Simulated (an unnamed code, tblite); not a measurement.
Removing and adding an electron: Cu(CO)Cl (CuCClO). The state is a singlet with charge 0. Geometry: r2SCAN-D4/def2-TZVP. The unnamed code, gas phase; energy differences of separate SCF runs; the oxidised species was run as a doublet alone; the reduced species was run as a doublet alone.

Cartesian coordinates in Å:
```
Cu 0.1889 -0.4636 -0.4204
C -0.3229 0.7928 0.7192
O -0.6503 1.5967 1.4482
Cl 0.7843 -1.9258 -1.7470
```

The xTB rows come from tblite. Correlated methods freeze 16 core orbitals. In CCSD on the charge 1 doublet the largest single amplitude is 0.18, so its Hartree–Fock determinant may place the open shell otherwise than the density functionals do. HOMO above LUMO, or a gap near zero within one spin, warns that the state may not be the lowest or that an electron is smeared out.

| level | −HOMO (eV) | vertical IE (eV) | −LUMO (eV) | vertical EA (eV) | HOMO–LUMO gap (eV) | IE − EA (eV) | remarks |
| --- | --- | --- | --- | --- | --- | --- | --- |
| GFN1-xTB | 11.83 | 14.81 | 9.38 | 5.89 | 2.44 | 8.92 | – |
| GFN2-xTB | 11.03 | 14.40 | 9.18 | 5.24 | 1.85 | 9.17 | – |
| HF/def2-TZVPP | – | 8.95 | – | – | – | – | – |
| PBE-D4/def2-TZVP | 6.74 | 10.20 | 3.47 | – | 3.27 | – | gap within one spin near zero (+1 doublet) |
| PBE-D4/def2-TZVPD | 6.85 | – | 3.56 | 0.50 | 3.30 | – | HOMO above zero (-1 doublet) |
| r2SCAN-D4/def2-TZVP | 7.00 | 10.26 | 3.35 | – | 3.65 | – | – |
| r2SCAN-D4/def2-TZVPD | 7.08 | – | 3.41 | 0.54 | 3.67 | – | HOMO above zero (-1 doublet) |
| PBE0-D4/def2-TZVP | 7.88 | 10.22 | 2.58 | – | 5.30 | – | – |
| PBE0-D4/def2-TZVPD | 7.98 | – | 2.68 | 0.58 | 5.30 | – | HOMO above zero (-1 doublet) |
| MP2/def2-TZVPP | – | 10.43 | – | – | – | – | – |
| CCSD/def2-TZVPP | – | 10.02 | – | – | – | – | – |
| CCSD(T)/def2-TZVPP | – | 10.16 | – | – | – | – | – |

Relaxing the oxidised species (r2SCAN-D4/def2-TZVP) changes its energy by -0.18 eV at PBE-D4/def2-TZVP, so the adiabatic ionisation energy to this nearest minimum is 10.02 eV. At PBE0-D4/def2-TZVP it is 9.98 eV.     A HOMO above zero means that the electron is unbound at that level or that self-interaction error raises the level; the energy of removing that electron tells which. Raw xTB energy differences between charge states are shifted by several eV; the methods need an empirical correction for them.

Cost (inputs of 4 atoms) on Arm Neoverse V2, for example: PBE-D4/def2-TZVP single point in the unnamed code (3 runs), 0.9 to 7.5 s each on 4 threads; PBE0-D4/def2-TZVP single point in the unnamed code (2 runs), 2 to 12 s each on 4 threads; PBE-D4/def2-TZVPD single point in the unnamed code (2 runs), 1.4 to 31 s each on 4 threads; r2SCAN-D4/def2-TZVPD single point in the unnamed code (2 runs), 3.1 to 30 s each on 4 threads; r2SCAN-D4/def2-TZVP single point in the unnamed code (2 runs), 2.5 to 65 s each on 4 threads. Each time covers all that its run computed. The hosts were shared, and the unnamed code was a development build.
